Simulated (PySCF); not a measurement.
Finite-field polarisability of Nb²⁺ (niobium, charge +2)

[Kr] 4d3, high-spin 4F determinant. Computed with PySCF 2.14 in aug-cc-pVTZ-PP with ECP28MDF, with a scalar-relativistic core potential. Frozen: 4s2 4p6. Energy changes in a uniform field (μhartree):

```tsv
axis	F (au)	HF	MP2	CCSD	CCSD(T)
x	0.0044	-99.752	-100.857	-101.692	-101.758
x	0.0088	-399.129	-403.556	-406.901	-407.164
y	0.0044	-99.752	-100.857	-101.692	-101.758
y	0.0088	-399.129	-403.556	-406.901	-407.164
z	0.0044	-99.752	-100.857	-101.692	-101.758
z	0.0088	-399.129	-403.556	-406.901	-407.164
```

Q: Derive α along x at CCSD(T) from the two fields.

A: With ΔE = −αF²/2 − γF⁴/24, α = −(16 ΔE(F) − ΔE(2F))/(6F²) = 10.51 bohr³.

Q: And the mean polarisability at each level?

A: HF 10.30, MP2 10.42, CCSD 10.50, CCSD(T) 10.51 bohr³.
